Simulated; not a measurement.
System: C₂H₉NSi₂ (charge 0, singlet). 
Coordinates optimised at B3LYP-D3(BJ)/def2-TZVP:
```xyz
14

C      2.3752    -0.4160     0.2965
C      1.3715     0.4572     0.2010
N      0.0152     0.1590    -0.0027
Si    -0.4924    -1.5046    -0.1829
Si    -1.1722     1.4410    -0.0366
H      2.2390    -1.4880     0.2309
H      3.3830    -0.0592     0.4464
H      1.5875     1.5178     0.2798
H     -1.9598    -1.4491    -0.3660
H     -0.1655    -2.3026     1.0203
H      0.1460    -2.1338    -1.3606
H     -0.4342     2.7224     0.0108
H     -1.9823     1.3653    -1.2733
H     -2.0956     1.3571     1.1194
```
Charge 0, spin multiplicity 1.

Basis-set convergence of Hartree-Fock and CCSD correlation energies (hartree) with the program. Valence correlation only, unless marked. Spin-orbit coupling is left out. No relativistic terms.

```tsv
basis	functions	E(HF)	E(corr, CCSD)
aug-cc-pV(D+d)Z	214	-713.32401	-0.74380
aug-cc-pV(T+d)Z	455	…	…
```

**Question.** What belongs in the gaps?

**Answer.** 
- aug-cc-pV(T+d)Z, E(HF): -713.38789
- aug-cc-pV(T+d)Z, E(corr, CCSD): -0.86314
